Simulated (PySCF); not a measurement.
Ga2(mu-H)2(F)4 (F₄Ga₂H₂), SMILES [F][GaH][F].[F][GaH][F] (of the two monomers; the molecule is their bridged dimer), neutral, multiplicity 1.

The structure is a stationary point at TPSSh-D3(BJ)/def2-SVP. The isomer is the one that the SMILES or the coordinates give; other isomers of the formula were not compared.

Level of theory: PBE/def2-TZVP (PySCF).

Symmetry labels are those of the subgroup C2h that the program uses (full group C2h).

Computed valence orbital energies around the gap with their symmetry:
```
orbital  symmetry  energy (eV)
-------  --------  -----------
HOMO−7         Bu       -10.35
HOMO−6         Au       -10.29
HOMO−5         Ag        -9.63
HOMO−4         Bu        -9.27
HOMO−3         Au        -9.17
HOMO−2         Bg        -9.03
HOMO−1         Ag        -8.88
HOMO           Bu        -8.66
LUMO           Ag        -1.81
LUMO+1         Au        -1.46
LUMO+2         Bu        -0.90
LUMO+3         Bg        -0.34
```
